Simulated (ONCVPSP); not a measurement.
**What the settings do to the ONCV potential of Am**

Base potential:

americium (Am), optimised norm-conserving Vanderbilt (ONCV), made with ONCVPSP 4.0.1 (LDA (Perdew-Wang 92), scalar-relativistic). Core [Xe] 4f14 5d10, reference 5f6.5 6s2 6p6 6d0.5 7s2. Waves: 6s+7s: rc 2.45 bohr, ncon 3, nbas 6, qcut 5.5 1/bohr, 2 projectors; 6p: rc 2.90 bohr, ncon 4, nbas 8, qcut 5.1 1/bohr, 1 projector; 6d: rc 2.75 bohr, ncon 5, nbas 9, qcut 3.2 1/bohr, 2 projectors, debl 1.3 Ha; 5f: rc 1.75 bohr, ncon 4, nbas 9, qcut 11.2 1/bohr, 2 projectors, debl 1.5 Ha. Local part: polynomial inside 1.15 bohr (lpopt 1, dvloc0 6 Ha). Core correction: none.

Cutoffs, loose and tight: the cutoffs (Ha) at which the residual kinetic energy of the hardest occupied pseudo-wave falls to 1 and 0.1 mHa per electron. They do not see the model core or the augmentation charge, which bear on the density cutoff. Test errors are all-electron minus pseudo excitation energies from the reference, over the configurations 5f7 6s2 6p6 6d0 7s2; 5f7 6s2 6p6 6d0 7s1; 5f7 6s2 6p6 6d0 7s0; 5f5 6s2 6p6 6d0 7s0. A dash means not determined; rows that change the core or the reference have their own tests. The largest error is taken over the tests solved by every variant that gives reliable tests at all: 5f7 6s2 6p6 6d0 7s0; 5f7 6s2 6p6 6d0 7s1; 5f7 6s2 6p6 6d0 7s2.

A true bound ghost makes a file unfit for plane-wave use even where its test errors are small: the radial tests pick states by their node count and pass the ghost by.

| change | outcome | cutoff, loose | cutoff, tight | bound ghosts | GHOST(+) flags above zero | largest test error (meV) |
| --- | --- | --- | --- | --- | --- | --- |
| base | generated | 44 Ha | 50 Ha | none | s | +2.8 |
| d: rc 3.54 | generated | 44 Ha | 50 Ha | d | s | -2.2 |
| p: ncon 3, nbas 7 | generated | 44 Ha | 50 Ha | none | s | +2.9 |
| s: qcut 6.1; p: qcut 5.7; d: qcut 3.6; f: qcut 12.5 | generated | 49 Ha | 56 Ha | none | s | -1.7 |
| p: qcut 6.1 | generated | 44 Ha | 50 Ha | none | s | +0.7 |
| core correction polynomial model core, fcfact 0.35 | generated | 44 Ha | 50 Ha | none | s | -4.2 |
| f: nproj 1 | generated | 44 Ha | 50 Ha | none | s | +2.0 |
| f: rc 1.54 | generated | 48 Ha | 54 Ha | none | s | -0.9 |

Cost: 8 timed runs behind this needed 7.4 to 9.7 s of wall time each (median 9.1 s), on one thread (processor not recorded).
